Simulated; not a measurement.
`O[CH2][Al]([OH])[Cl]` + H–F → `O[CH2][Al]([F])[Cl]` + H₂O  (ligand exchange at the Al–O bond)

Isolated molecules relaxed with PBE0-D4/def2-TZVP; ΔE leaves out vibrations. CCSD(T)/CBS is the MP2 limit (def2-TZVPP, def2-QZVPP) plus CCSD(T) − MP2 in def2-TZVPP, frozen cores. This one scheme is used for every species. Functionals use def2-TZVPP. One conformer a species, not always the lowest.

| species | PBE0-D4 energy (Eh) |
| --- | --- |
| `O[CH2][Al]([OH])[Cl]` | -893.34949 |
| H–F | -100.39410 |
| `O[CH2][Al]([F])[Cl]` | -917.37866 |
| H₂O | -76.38097 |

Problem. Work out ΔE.

Solution. ΔE = (-917.37866) + (-76.38097) − (-893.34949) − (-100.39410) = -0.01604 Eh = -0.44 eV. CCSD(T)/CBS gives -0.46 eV.

Largest T1 diagnostic among the species: 0.011.

In def2-TZVPP, CCSD(T) changes the Hartree–Fock value by +0.06 eV (the triples alone add +0.01 eV) and MP2 changes it by +0.08 eV.

Wall-clock times of runs on species here: CCSD(T)/def2-TZVPP single point (4 runs), 0.25 s to 2.8 min each. They ran on 2 to 4 threads of Arm Neoverse V1 or Intel Xeon Platinum 8488C (where recorded). Some shared hosts; development build.
